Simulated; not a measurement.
The numbers below are computed, except where a source is named.
All-electron atom: Sg0.7+ in [Hg] 5f14 6p(1/2: 2, 3/2: 3.3) 6d4 7s2 (fractional occupations, a model configuration).

Level of theory: Dirac Kohn-Sham, PBE, spin-unpolarised, spherical densities, point nucleus; open shells fill j = l - 1/2 first (a radial shooting solver on a logarithmic mesh with Libxc functionals).

Energy parts (eV):
total: -1110969.49
kinetic: 1519824.53
electron-nucleus: -3016047.21
Hartree: 402398.95
exchange-correlation: -17145.75

Orbitals (lengths in bohr, moments of r in powers of bohr; <r^-3> diverges for s and p1/2):
orbital  occ.  eigenvalue (eV)       <r^4>      <r^2>  <r^-3>
1s1/2       2        -165947.7   8.679e-08  0.0001687       -
2s1/2       2        -32842.58  0.00001085   0.002426       -
2p1/2       2        -31768.23   5.907e-06   0.001610       -
2p3/2       4        -23771.73  0.00001510   0.002764   59880
3s1/2       2        -8655.023   0.0003885    0.01591       -
3p1/2       2        -8175.332   0.0003211    0.01408       -
3p3/2       4        -6265.449   0.0006324    0.02008   15840
3d3/2       4        -5567.291   0.0003854    0.01479    2858
3d5/2       6        -5220.580   0.0004608    0.01634    1994
4s1/2       2        -2391.903    0.007416    0.07199       -
4p1/2       2        -2168.931    0.007309    0.07066       -
4p3/2       4        -1637.088     0.01318    0.09545    4516
4d3/2       4        -1303.408     0.01280    0.09165   788.1
4d5/2       6        -1213.148     0.01483    0.09891   531.7
4f5/2       6        -773.8592     0.01285    0.08679   141.6
4f7/2       8        -747.9616     0.01378    0.09004   129.7
5s1/2       2        -584.9916      0.1139     0.2860       -
5p1/2       2        -490.3320      0.1286     0.3016       -
5p3/2       4        -345.4163      0.2344     0.4068    1221
5d3/2       4        -211.4443      0.3350     0.4751   187.5
5d5/2       6        -190.4784      0.3953     0.5155   123.7
6s1/2       2         -97.2577       2.408      1.300       -
6p1/2       2         -66.7992       3.578      1.561       -
6p3/2     3.3         -41.4177       8.112      2.326   197.0
5f5/2       6         -38.0856       1.363     0.8588   21.19
5f7/2       8         -34.3782       1.549     0.9095   18.88
7s1/2       2         -11.9269       123.8      9.028       -
6d3/2       4         -10.2839       48.66      5.182   14.78
6d5/2       0          -8.7235       67.79      6.069   8.831

The highest occupied level is 6d3/2 at -10.284 eV. The density falls to 0.001 e/bohr^3 at r = 4.52 bohr. Summed over all electrons, <r^2> = 75.59 bohr^2, which gives a Langevin (diamagnetic) susceptibility term of -59.9 x 10^-6 cm^3/mol.

Time and hardware: the calculation behind this took 0.24 s of wall time on one thread (processor not recorded).
